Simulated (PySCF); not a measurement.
One change to the structure, seen by NMR

Starting compound: `InChI=1S/C6H11ClOSi/c1-5(2)6(3-8)4-9-7/h3H,4,9H2,1-2H3`.

1H NMR (500 MHz, computed): δ 9.62 (s, 1H), 5.68 (t, 2H), 2.37 (s, 3H), 2.14 (s, 3H), 1.45 (t, 2H). 13C{1H} NMR (computed): δ 193.1 (CH), 175.8 (C), 141.7 (C), 27.9 (CH3), 22.6 (CH3), 20.2 (CH2).

- PBE0/pcSseg-1 with gauge-including orbitals
- GFN2-xTB structure
- code: PySCF
- isolated molecule, single conformer, no relativistic terms, equivalent nuclei averaged

Chemical shifts δ = σref − σ; 1H (σref 31.72), 13C (σref 186.93) vs TMS, all at this level. Where no couplings were computed, multiplicities follow the n + 1 count of equivalent neighbours, and m marks all less simple cases (inequivalent or close neighbours, rings, F or P nearby). Shifts are as computed. Against solution values, carbons near 30 ppm lie about +3 ppm off and those near 130 ppm about +5 ppm. Of 1309 compounds with measured shifts, 239 miss one by over three times the rms of a fit or turn the order of signals round; such compounds aren't used in these exercises.

Product 1. 1H NMR (500 MHz, computed): δ 10.44 (s, 1H), 6.89 (q, 1H), 5.14 (t, 2H), 2.38 (d, 3H), 1.85 (t, 2H). 13C{1H} NMR (computed): δ 193.2 (CH), 154.8 (CH), 140.2 (C), 26.6 (CH2), 15.7 (CH3).

Product 2. 1H NMR (500 MHz, computed): δ 10.19 (s, 1H), 5.49 (m, 1H), 5.07 (m, 1H), 2.57 (m, 1H), 2.45 (m, 1H), 2.40 (m, 1H), 2.32 (s, 3H). 13C{1H} NMR (computed): δ 187.7 (CH), 171.2 (C), 146.5 (C), 33.3 (CH2), 28.9 (CH), 17.6 (CH3).

Product 3. 1H NMR (500 MHz, computed): δ 10.29 (s, 1H), 5.44 (t, 2H), 4.36 (s, 3H), 2.60 (s, 3H), 1.68 (t, 2H). 13C{1H} NMR (computed): δ 196.3 (CH), 159.7 (C), 155.4 (C), 26.4 (CH2), 21.3 (CH3).

Question: Each product comes from one edit: C replaced by Si (`C/C([SiH3])=C(\C=O)C[SiH2]Cl`); terminal C group replaced by H (`C/C=C(\C=O)C[SiH2]Cl`); ring closed by a new C-C bond (`CC1=C(C=O)[C@@H]([SiH2]Cl)C1`). Which is which?

Answer: 
- Product 1: terminal C group replaced by H, C/C=C(\C=O)C[SiH2]Cl. δC 140.2: α carbon of a C=C–C=O unit; as expected for a trigonal carbon in a double bond. δH 10.44: hydrogen on an aldehyde carbonyl carbon; deshielded by the polar, anisotropic C=O bond.
- Product 2: ring closed by a new C-C bond, CC1=C(C=O)[C@@H]([SiH2]Cl)C1. δC 146.5: α carbon of a C=C–C=O unit; as expected for a trigonal carbon in a double bond. δH 10.19: hydrogen on an aldehyde carbonyl carbon; the C=O anisotropy and electron withdrawal place aldehyde protons far downfield.
- Product 3: C replaced by Si, C/C([SiH3])=C(\C=O)C[SiH2]Cl. δC 155.4: α carbon of a C=C–C=O unit; the olefinic region. δH 10.29: hydrogen on an aldehyde carbonyl carbon; the formyl region, downfield of aromatic protons.

Cost: 4 timed runs behind this (PBE0/pcSseg-1 NMR shielding; inputs of 17 to 20 atoms) needed 48 s to 2 min of wall time each, on one thread of various Arm Neoverse and Intel Xeon processors. The hosts were shared with other jobs.
